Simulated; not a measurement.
CH6AlClSi, SMILES `C[SiH]([AlH2])Cl`. Charge 0, multiplicity 1.

Cartesian coordinates in Å:
```
C 1.0358 0.3226 1.2084
Si -0.5168 0.4970 0.1756
Al -0.5807 -0.9161 -1.8439
Cl -2.1437 0.0231 1.3858
H 1.1739 -0.7066 1.5454
H 1.9109 0.6141 0.6207
H 0.9796 0.9677 2.0879
H -0.6863 1.9388 -0.1720
H -1.7069 -2.0155 -2.0445
H 0.5341 -0.7250 -2.9632
```

Task: What are the harmonic wavenumbers in cm⁻¹ at PBE0-D4/def2-TZVP (finite differences of forces, unscaled)? (Estimate.)

Result: The calculation gave: 17i, 100, 144, 170, 192, 356, 425, 517, 530, 646, 702, 737, 764, 821, 894, 1270, 1442, 1450, 1902, 1926, 2176, 3048, 3134, 3143.

Wall-clock time of a run on this molecule: PBE0-D4/def2-TZVP vibrational analysis, 3.5 min. It ran on 2 threads of Arm Neoverse V1. Shared host; development build.
